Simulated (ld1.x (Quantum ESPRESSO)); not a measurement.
**Cutoff test, Np (Z = 93), TM**

ld1.x (Quantum ESPRESSO) 7.5 input, shortened:

```
&input
   title='Np', zed=93., rel=1, dft='PZ', iswitch=3,
   config='[Rn] 5f5 6d0 7s2 7p0'
 /
 &inputp
   pseudotype=2, tm=.true., lloc=0,
   nlcc=.true.
 /
4
6P  2  1   6.00   0.00  1.90  1.90  0.0
6D  3  2   0.00   0.00  2.95  2.95  0.0
5F  4  3   5.00   0.00  1.00  1.00  0.0
6S  1  0   2.00   0.00  1.40  1.40  0.0
 &test
   configts(1)='5f5 6s2 6p6 6d0 7s2 7p0'
 /
```

Occupied shells without a wave of their own: 7s. They enter only through the test configuration that unscreens the potential, and ld1.x also counts them in the model core charge.

The pseudo-atom Hamiltonian at the reference potential is diagonalised in spherical Bessel functions j_l(qr) that vanish at 20 bohr, with q² up to the cutoff. All-electron valence levels (Ry): 6p -1.6180, 7p -0.0778, 6d -0.1194, 5f -0.1135, 6s -3.4855, 7s -0.2952.

Q: How do the lowest levels (Ry) of each channel move with the cutoff, and are there ghosts?

A:

```csv
cutoff (Ry),p #1,p #2,d #1,f #1,f #2,s #1,s #2,Σ f·Δε (mRy)
8,-1.5216,-0.0721,-0.1162,0.0962,0.2016,-2.8629,-0.2229,3025.1
15,-1.5693,-0.0746,-0.1193,0.0962,0.2009,-3.3251,-0.2748,1710.5
21,-1.6053,-0.0773,-0.1194,0.0961,0.2006,-3.4347,-0.2933,1238.1
35,-1.6151,-0.0783,-0.1194,0.0961,0.1995,-3.4497,-0.2953,1145.1
45,-1.6171,-0.0784,-0.1194,0.0960,0.1981,-3.4729,-0.2977,1081.4
60,-1.6179,-0.0784,-0.1194,0.0956,0.1900,-3.4836,-0.2993,1049.8
90,-1.6180,-0.0784,-0.1194,0.0103,0.0979,-3.4850,-0.2994,619.7
110,-1.6180,-0.0784,-0.1194,-0.0654,0.0972,-3.4856,-0.2995,239.8
160,-1.6180,-0.0784,-0.1194,-0.1094,0.0970,-3.4857,-0.2995,19.7
200,-1.6180,-0.0784,-0.1194,-0.1129,0.0970,-3.4857,-0.2995,1.7
300,-1.6180,-0.0784,-0.1194,-0.1133,0.0970,-3.4857,-0.2995,0.2
400,-1.6180,-0.0784,-0.1194,-0.1133,0.0970,-3.4857,-0.2995,0.0
```

Result: no extra level below or beside the all-electron valence levels (p, d, f, s tested); 10 mRy is reached at 180 Ry and 1 mRy at 230 Ry.

ld1.x takes every shell without a wave as core, so the model core holds the 7s electrons as well and exchange and correlation see them twice. This cancels in the reference configuration, but the file is broken for other ones, and its errors say nothing about a proper core correction. 1 of 9 tests not solved or not reliable.

The run behind this needed 7.9 s of wall time on one thread (processor not recorded).
